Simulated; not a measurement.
Values are calculated unless marked as measured or tabulated.
The ruthenium ion Ru2+, 42 electrons, occupied as [Ar] 3d10 4s1 4p6 4d6 5s1 (not the ground configuration).

Level of theory: Dirac Kohn-Sham, revPBE, spin-unpolarised, spherical densities, finite nucleus; open shells are shared between the two j in proportion to 2j + 1; Fermi nuclear charge, rms radius 4.4809 fm (a radial shooting solver on a logarithmic mesh with Libxc functionals).

Energy parts (eV):
part                       energy
total                 -123208.049
kinetic                128205.009
electron-nucleus      -296918.988
Hartree                 49121.050
exchange-correlation    -3615.119

Orbitals (lengths in bohr, moments of r in powers of bohr; r(max) is where P^2 peaks; r(90%) holds 90 % of the orbital's charge):
| orbital | occ. | eigenvalue (eV) | r(90%) | <r^4> | <r^2> | r(max) |
|---|---|---|---|---|---|---|
| 1s1/2 | 2 | -21956.43 | 0.0599 | 5.908e-06 | 0.001509 | 0.02171 |
| 2s1/2 | 2 | -3181.246 | 0.225 | 0.001074 | 0.02495 | 0.1230 |
| 2p1/2 | 2 | -2941.510 | 0.202 | 0.0007078 | 0.01876 | 0.09548 |
| 2p3/2 | 4 | -2810.581 | 0.209 | 0.0008015 | 0.02011 | 0.09947 |
| 3s1/2 | 2 | -584.2303 | 0.594 | 0.05296 | 0.1853 | 0.3617 |
| 3p1/2 | 2 | -491.2332 | 0.597 | 0.05378 | 0.1820 | 0.3485 |
| 3p3/2 | 4 | -469.0017 | 0.612 | 0.05950 | 0.1917 | 0.3581 |
| 3d3/2 | 4 | -304.5261 | 0.607 | 0.05808 | 0.1745 | 0.2995 |
| 3d5/2 | 6 | -300.1928 | 0.612 | 0.06000 | 0.1775 | 0.3023 |
| 4s1/2 | 1 | -102.9401 | 1.46 | 1.964 | 1.146 | 0.9103 |
| 4p1/2 | 2 | -74.8472 | 1.60 | 2.804 | 1.342 | 0.9586 |
| 4p3/2 | 4 | -71.3095 | 1.64 | 3.107 | 1.412 | 0.9823 |
| 4d3/2 | 2.4 | -29.0286 | 2.22 | 10.64 | 2.423 | 1.153 |
| 4d5/2 | 3.6 | -28.6067 | 2.25 | 11.05 | 2.468 | 1.162 |
| 5s1/2 | 1 | -20.7741 | 3.83 | 92.11 | 7.866 | 2.345 |
| 5p1/2 | 0 | -14.9891 | 4.58 | 184.8 | 11.07 | 2.735 |
| 5p3/2 | 0 | -14.5968 | 4.68 | 201.6 | 11.58 | 2.804 |

The highest occupied level is 5s1/2 at -20.774 eV. The density falls to 0.001 e/bohr^3 at r = 3.85 bohr.

Cost: the calculation behind this took 0.17 s of wall time on one thread (processor not recorded).
